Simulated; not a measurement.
Values are calculated unless marked as measured or tabulated.
Neutral manganese, 25 electrons, occupied as [Ar] 3d6.5 4s0.5 (fractional occupations, a model configuration).

Level of theory: scalar-relativistic Kohn-Sham, PBE, spin-unpolarised, spherical densities, finite nucleus; Fermi nuclear charge, rms radius 3.7057 fm (a radial shooting solver on a logarithmic mesh with Libxc functionals).

Energy parts (eV):
part                      energy
total                 -31518.511
kinetic                31865.511
electron-nucleus      -75367.190
Hartree                13402.646
exchange-correlation   -1419.479

Orbitals (lengths in bohr, moments of r in powers of bohr):
orbital  occ.  eigenvalue (eV)      <r>
1s          2        -6423.949  0.06090
2s          2        -737.5909   0.2794
2p          6        -623.9112   0.2471
3s          2         -80.1374   0.8571
3p          6         -49.0425   0.9151
4s        0.5          -3.7928    3.409
3d        6.5          -2.2440    1.485

The highest occupied level is 3d at -2.244 eV. Summed over all electrons, <r^2> = 36.72 bohr^2, which gives a Langevin (diamagnetic) susceptibility term of -29.1 x 10^-6 cm^3/mol. The density falls to 0.001 e/bohr^3 at r = 4.31 bohr. The electron density at the nucleus is 1.326e+04 e/bohr^3 (large components only).

Timing: the calculation behind this took 0.12 s (wall time) on one thread (processor not recorded).
